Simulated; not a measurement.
ZrMeCl3 (CH3Cl3Zr), relaxed as a singlet with RKS PBE-D4/def2-SVP, starting from the GFN2-xTB geometry. Force threshold 0.02 eV/Å.

In the def2 sets Zr takes a core potential; there is no spin–orbit coupling. The relaxation made no stability test and no search for a lower SCF solution.

Start:

```xyz
8

Zr    0.6400   -0.0123    0.6962
C    -0.8541    0.0178   -0.9273
H    -1.8527   -0.2914   -0.5699
H    -0.5743   -0.6649   -1.7495
H    -0.9591    1.0285   -1.3608
Cl    2.7117    0.5107   -0.0781
Cl    0.7695   -2.0671    1.6613
Cl    0.1190    1.4786    2.3280
```

| step | energy (eV) | largest force component (eV/Å) | SCF passes |
| --- | --- | --- | --- |
| 1 | -39911.9770 | 1.253 | 18 |
| 2 | -39912.1487 | 0.293 | 26 |
| 3 | -39912.1779 | 0.069 | 20 |
| 4 | -39912.1786 | 0.019 | 22 |

Force components are those of the run's own axes.

End:

```
atom   x (Å)   y (Å)   z (Å)
 Zr1   0.685  -0.015   0.745
  C2  -0.793   0.017  -0.862
  H3  -1.796  -0.274  -0.477
  H4  -0.508  -0.694  -1.670
  H5  -0.870   1.036  -1.303
 Cl6   2.710   0.562  -0.287
 Cl7   0.641  -2.211   1.564
 Cl8  -0.068   1.579   2.290
```

By distances, no bond broke or formed. The bond that changes most is Zr1–Cl8, from 2.27 to 2.34 Å (atoms count from 1).

No frequencies were taken in this run, so the end may be a saddle point.

Hardware: 4 threads of Arm Neoverse V1 on a shared host. Wall time 6 s.
